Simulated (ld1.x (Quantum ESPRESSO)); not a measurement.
# Plane-wave convergence, TM potential for astatine

ld1.x (Quantum ESPRESSO) 7.5 input, shortened:

```
&input
   title='At', zed=85., rel=1, dft='PBE', iswitch=3,
   config='[Xe] 4f14 5d10 6s2 6p5 6d-2'
 /
 &inputp
   pseudotype=2, tm=.true., lloc=0,
   nlcc=.false.
 /
3
6P  2  1   5.00   0.00  1.80  1.80  0.0
6D  3  2  -2.00   0.15  1.45  1.45  0.0
6S  1  0   2.00   0.00  1.45  1.45  0.0
 &test
   configts(1)='6s2 6p5'
 /
```

The pseudo-atom Hamiltonian at the reference potential is diagonalised in spherical Bessel functions j_l(qr) that vanish at 20 bohr, with q² up to the cutoff. All-electron valence levels (Ry): 6p -0.4900, 6s -1.4240.

Q: How do the lowest levels (Ry) of each channel move with the cutoff, and are there ghosts?

A:

| cutoff (Ry) | p #1 | d #1 | d #2 | s #1 | s #2 | f #1 | f #2 | Σ f·Δε (mRy) |
| --- | --- | --- | --- | --- | --- | --- | --- | --- |
| 8 | -0.4596 | 0.0248 | 0.0882 | -1.2821 | -0.0423 | 0.1138 | 0.2366 | 435.8 |
| 15 | -0.4653 | 0.0224 | 0.0872 | -1.3109 | -0.0442 | 0.1138 | 0.2365 | 349.4 |
| 25 | -0.4806 | 0.0154 | 0.0847 | -1.3704 | -0.0489 | 0.1138 | 0.2365 | 154.1 |
| 40 | -0.4888 | 0.0143 | 0.0844 | -1.4137 | -0.0531 | 0.1138 | 0.2365 | 26.6 |
| 60 | -0.4896 | 0.0128 | 0.0839 | -1.4195 | -0.0534 | 0.1138 | 0.2365 | 10.6 |
| 90 | -0.4899 | 0.0126 | 0.0839 | -1.4223 | -0.0536 | 0.1138 | 0.2365 | 3.9 |
| 120 | -0.4899 | 0.0125 | 0.0838 | -1.4234 | -0.0537 | 0.1138 | 0.2365 | 1.2 |
| 180 | -0.4900 | 0.0124 | 0.0838 | -1.4238 | -0.0537 | 0.1138 | 0.2365 | 0.2 |
| 400 | -0.4900 | 0.0124 | 0.0838 | -1.4239 | -0.0537 | 0.1138 | 0.2365 | 0.0 |

Result: no extra level below or beside the all-electron valence levels (p, d, s, f tested); 10 mRy is reached at 70 Ry and 1 mRy at 140 Ry.

Timing: the run behind this took 1.9 s of wall time on one thread (processor not recorded).
